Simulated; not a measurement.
Results at the PBE0-D4/def2-TZVP geometry: LUMO energy (PBE/def2-TZVPP) -1.58 eV; size of the dipole moment (PBE/def2-TZVPP) 2.40 D; HOMO–LUMO gap (B3LYP/def2-TZVPP) 7.42 eV.

Each molecule was computed in one conformer, which needn't be the lowest.

Task: Which molecule gave them?
A. `[CH3][Nb]([F])([F])=[S]`
B. `[CH3][Nb]([CH3])([CH3])=[O]`
C. `C[O][Nb](=[O])([OH])[OH]`
D. `[F][Nb]([Cl])([Cl])([Cl])[Cl]`

Result: C. The others give `[F][Nb]([Cl])([Cl])([Cl])[Cl]`: -4.95, 0.56, 4.50; `[CH3][Nb]([CH3])([CH3])=[O]`: -2.46, 2.60, 6.00; `[CH3][Nb]([F])([F])=[S]`: -3.33, 2.16, 5.12.

B3LYP here is the variant with VWN-RPA as its local correlation; programs differ in this.

Wall times of runs on species here: PBE0-D4/def2-TZVP vibrational analysis (4 runs), 1.8 to 4.3 min each. They ran on 4 threads of Arm Neoverse V1 or Arm Neoverse V2. Shared hosts; development build.
